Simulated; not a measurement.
The gradient vanishes at this geometry of [CH2I]+ (point group Cs).

```xyz
4

C     -0.2632     0.0004    -0.1004
I      1.7600    -0.0188     0.0427
H     -0.7376     0.9693     0.0042
H     -0.7592    -0.9509     0.0535
```
Charge +1, spin multiplicity 3.

Is this stationary point a minimum or a saddle point for CAM-B3LYP/def2-TZVP with def2 ECPs, unrestricted? Give the evidence from the Hessian.

Minimum. Modes (cm⁻¹): 310, 587, 748, 1296, 3119, 3275. At this level the state lies 37.3 kcal/mol above the end found at multiplicity 1. At this point <S²> = 2.01. Spin–orbit coupling is left out, which matters for heavy atoms.
